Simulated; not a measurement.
Basis sets compared for Cu(C2H4)2 (C₄H₈Cu). Charge 0, multiplicity 2. Geometry B3LYP-D4/def2-SVP. The program on 4 threads of Arm Neoverse V1 on a shared host; times are rough, and most runs start from earlier orbitals.

```xyz
13

Cu   -0.001    0.000    0.000
C     1.598    1.260    0.206
C     0.439    1.994   -0.129
H     1.952    1.219    1.241
H     2.344    1.016   -0.558
H     0.269    2.330   -1.158
H    -0.123    2.533    0.641
C    -1.598   -1.260   -0.206
C    -0.438   -1.993    0.129
H    -2.344   -1.017    0.558
H    -1.953   -1.220   -1.241
H     0.123   -2.532   -0.642
H    -0.268   -2.329    1.158
```

Binding counts from free atoms (Cu doublet, C triplet, H doublet) in the same basis, without a counterpoise term.

| level | functions | energy (Eh) | HOMO (eV) | LUMO (eV) | binding per atom (eV) | wall time |
| --- | --- | --- | --- | --- | --- | --- |
| PBE-D4/def2-SVP | 127 | -1796.9007 | -3.18 | -2.53 | 4.04 | 2.8 s |
| PBE-D4/def2-TZVP | 217 | -1797.3266 | -3.39 | -2.76 | 3.98 | 4.3 s |
| r2SCAN-D4/def2-TZVP | 217 | -1797.6734 | -3.56 | -2.49 | 3.92 | 11 s |
| PBE0-D4/def2-SVP | 127 | -1796.9219 | -3.94 | -1.54 | 3.95 | 3.4 s |
| PBE0-D4/def2-TZVP (with forces) | 217 | -1797.3343 | -4.10 | -1.76 | 3.89 | 9.5 s |

Q: Estimate the rows for PBE-D4/def2-TZVPD, r2SCAN-D4/def2-TZVPD, PBE0-D4/def2-TZVPD.

A: 
```tsv
level	functions	energy (Eh)	HOMO (eV)	LUMO (eV)	binding per atom (eV)	wall time
PBE-D4/def2-TZVPD	268	-1797.3286	-3.44	-2.82	3.98	7 s
r2SCAN-D4/def2-TZVPD	268	-1797.6749	-3.59	-2.54	3.93	15 s
PBE0-D4/def2-TZVPD	268	-1797.3361	-4.14	-1.83	3.90	12 s
```
